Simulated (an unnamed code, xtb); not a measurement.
**Isomers of C5H14Si in order of energy**

8 gas-phase structures of C5H14Si, from a drawn sample of its isomers (lower ones may exist). Each was relaxed with GFN2-xTB; where two conformers were screened, the lower at r2SCAN-D4/def2-SVP is listed:

A. `CC[SiH](C)CC`, a singlet
B. `CC[Si](C)(C)C`, a singlet
C. `CC[C@H](C)[SiH2]C`, a singlet
D. `CC(C)(C)C[SiH3]`, a singlet
E. `C[SiH2]C(C)(C)C`, a singlet
F. `CC(C)CC[SiH3]`, a singlet
G. `CCC(C)(C)[SiH3]`, a singlet
H. `CC[SiH2]C(C)C`, a singlet

Q: Make a reasoned guess at their ranking by r2SCAN-D4/def2-SVP single-point energy.

A: Calculated order at r2SCAN-D4/def2-SVP: B (0.0), A (49.2), E (75.5), C (79.6), H (89.9), D (102.2), F (108.0), G (116.6) kJ/mol. Less than 1 kcal/mol parts E and C, so the order within that pair means little.

Energies above the lowest of each column, in kJ/mol; the last columns are at B3LYP-D3(BJ)/def2-SVP geometries and were run for some of them only (a dash: not run or not comparable):

```json
{"structure": "B", "GFN2-xTB": "83.1", "HF/STO-3G": "0.0", "r2SCAN-D4/def2-SVP": "0.0", "B3LYP-D3(BJ)/def2-SVP": "0.0", "CCSD(T)/def2-SVP + ΔMP2/def2-TZVPP": "0.0"}
{"structure": "A", "GFN2-xTB": "68.3", "HF/STO-3G": "52.0", "r2SCAN-D4/def2-SVP": "49.2", "B3LYP-D3(BJ)/def2-SVP": "45.5", "CCSD(T)/def2-SVP + ΔMP2/def2-TZVPP": "52.2"}
{"structure": "E", "GFN2-xTB": "31.8", "HF/STO-3G": "97.5", "r2SCAN-D4/def2-SVP": "75.5", "B3LYP-D3(BJ)/def2-SVP": "72.2", "CCSD(T)/def2-SVP + ΔMP2/def2-TZVPP": "77.5"}
{"structure": "C", "GFN2-xTB": "38.5", "HF/STO-3G": "95.3", "r2SCAN-D4/def2-SVP": "79.6", "B3LYP-D3(BJ)/def2-SVP": "74.9", "CCSD(T)/def2-SVP + ΔMP2/def2-TZVPP": "–"}
{"structure": "H", "GFN2-xTB": "45.4", "HF/STO-3G": "99.8", "r2SCAN-D4/def2-SVP": "89.9", "B3LYP-D3(BJ)/def2-SVP": "–", "CCSD(T)/def2-SVP + ΔMP2/def2-TZVPP": "–"}
{"structure": "D", "GFN2-xTB": "0.0", "HF/STO-3G": "131.3", "r2SCAN-D4/def2-SVP": "102.2", "B3LYP-D3(BJ)/def2-SVP": "–", "CCSD(T)/def2-SVP + ΔMP2/def2-TZVPP": "–"}
{"structure": "F", "GFN2-xTB": "10.7", "HF/STO-3G": "124.4", "r2SCAN-D4/def2-SVP": "108.0", "B3LYP-D3(BJ)/def2-SVP": "–", "CCSD(T)/def2-SVP + ΔMP2/def2-TZVPP": "–"}
{"structure": "G", "GFN2-xTB": "14.0", "HF/STO-3G": "145.5", "r2SCAN-D4/def2-SVP": "116.6", "B3LYP-D3(BJ)/def2-SVP": "–", "CCSD(T)/def2-SVP + ΔMP2/def2-TZVPP": "–"}
```

CCSD(T)/def2-SVP + ΔMP2/def2-TZVPP puts B lowest of those it was run on; GFN2-xTB picks D. Flexible structures stand in one conformer each, not always the lowest. Frequencies (GFN2-xTB) were run for A, B, E alone. The ΔMP2 step shifts differences by up to 19.7 kJ/mol, which makes them less sure. ΔMP2 is the change of the MP2 energy from the smaller to the larger basis.

Over these structures GFN2-xTB departs from r2SCAN-D4/def2-SVP by 46.1 kJ/mol on average once a common shift is removed. The r2SCAN-D4/def2-SVP energy: about 2.3 s on a shared host (unnamed code).

Hardware used for the timed runs behind this: 4 threads of Arm Neoverse V1. The machines were shared, and the unnamed code was a development build.
